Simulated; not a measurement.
Geometry optimisation, RKS PBE-D4/6-31G* in the program.

Input file:

```yaml
crystal:
  periodic: [false, false, false]
  atoms:
    - { symbol: B, position_ang: [-0.2308, 1.7014, 0.838] }
    - { symbol: O, position_ang: [0.8629, 0.9847, 0.2898] }
    - { symbol: C, position_ang: [0.6064, -0.3978, 0.419] }
    - { symbol: Si, position_ang: [2.13179, -1.33933, 0.73466] }
    - { symbol: H, position_ang: [-1.1763, 2.0315, 0.1] }
    - { symbol: H, position_ang: [-0.2897, 2.0967, 1.9579] }
    - { symbol: H, position_ang: [-0.03091, -0.50385, 1.3868] }
    - { symbol: H, position_ang: [-0.04363, -0.79435, -0.35528] }
    - { symbol: H, position_ang: [2.95037, -1.25988, -0.56003] }
    - { symbol: H, position_ang: [2.88533, -0.83357, 1.81143] }
    - { symbol: H, position_ang: [1.80887, -2.78644, 0.90753] }
basis:
  gaussian: { orbitals: "6-31G*" }
hamiltonian:
  xc: pbe
  dispersion: d4
relax:
  f_tol: 0.015
  max_steps: 40
output:
  orbitals: {}
```

Launched with:

```bash
$ dft run input.yaml --threads 1 --pin off --max-ram 2048MiB --backend cpu --events-out ev --progress --plain --runs-dir out
```

Task: Where does it end, and by what steps?

Result: It converged. After 17 steps the energy has fallen by 1.259 eV; H5 moved furthest, 1.36 Å.

| step | energy less start (eV) | largest force component (eV/Å) | accepted |
| --- | --- | --- | --- |
| 0 | 0.0000 | 2.378 | yes |
| 1 | -0.3192 | 1.002 | yes |
| 2 | -0.4036 | 0.432 | yes |
| 3 | -0.4541 | 0.332 | yes |
| 4 | -0.5335 | 0.458 | yes |
| 5 | -0.6398 | 0.794 | yes |
| 6 | -0.8345 | 0.945 | yes |
| 7 | -1.0529 | 0.800 | yes |
| 8 | -1.1414 | 0.896 | yes |
| 9 | -1.1812 | 0.832 | yes |
| 10 | -1.2138 | 0.524 | yes |
| 11 | -1.2474 | 0.185 | yes |
| 12 | -1.2273 | 0.558 | no |
| 13 | -1.2551 | 0.032 | yes |
| 14 | -1.2572 | 0.091 | yes |
| 15 | -1.2575 | 0.100 | yes |
| 16 | -1.2585 | 0.021 | yes |
| 17 | -1.2586 | 0.012 | yes |

```xyz
11
Properties=species:S:1:pos:R:3
B -0.113 1.756 0.775
O 0.279 0.705 0.014
C 0.319 -0.637 0.541
Si 2.137 -1.228 0.640
H -0.086 2.834 0.236
H -0.470 1.586 1.921
H -0.167 -0.679 1.535
H -0.257 -1.282 -0.145
H 2.770 -1.174 -0.717
H 2.896 -0.341 1.580
H 2.167 -2.641 1.149
```

Whether the end is a true minimum wasn't checked by a vibrational analysis.

Time of the run: 30 s on 1 CPU thread of a shared host.
